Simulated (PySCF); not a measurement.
C2H4O3, SMILES COC(=O)O. Heavy atoms are numbered as in [CH3:1][O:2][C:3](=[O:4])[OH:5]. Hydrogens are named by the atom that carries them.

Geometry: B3LYP-D3(BJ)/def2-SVP. One conformer was computed; it need not be the lowest.

Computed with PBE/def2-TZVP (PySCF).

ESP charges are fitted to the potential on shells at 1.4 to 2.0 van der Waals radii. Atomic charges (e), one atom of each kind:

| atom | IAO | Mulliken | Löwdin | meta-Löwdin | ESP fit |
|---|---|---|---|---|---|
| C1 (CH3) | -0.23 | -0.21 | -0.32 | -0.14 | -0.26 |
| O2 | -0.31 | -0.19 | 0.27 | -0.30 | -0.23 |
| C3 | 0.63 | 0.31 | -0.71 | 0.61 | 0.79 |
| O4 | -0.49 | -0.31 | 0.09 | -0.48 | -0.57 |
| O5 (OH) | -0.46 | -0.33 | 0.12 | -0.44 | -0.59 |
| H on C1 | 0.17 | 0.14 | 0.12 | 0.14 | 0.14 |
| H on O5 | 0.38 | 0.33 | 0.20 | 0.36 | 0.43 |

Computed Mayer and Wiberg (Löwdin basis) orders of the bonds:
```csv
bond,Mayer,Wiberg
C1–O2,0.93,1.41
O2–C3,1.23,1.71
C3–O4,2.03,2.67
C3–O5,1.24,1.80
```
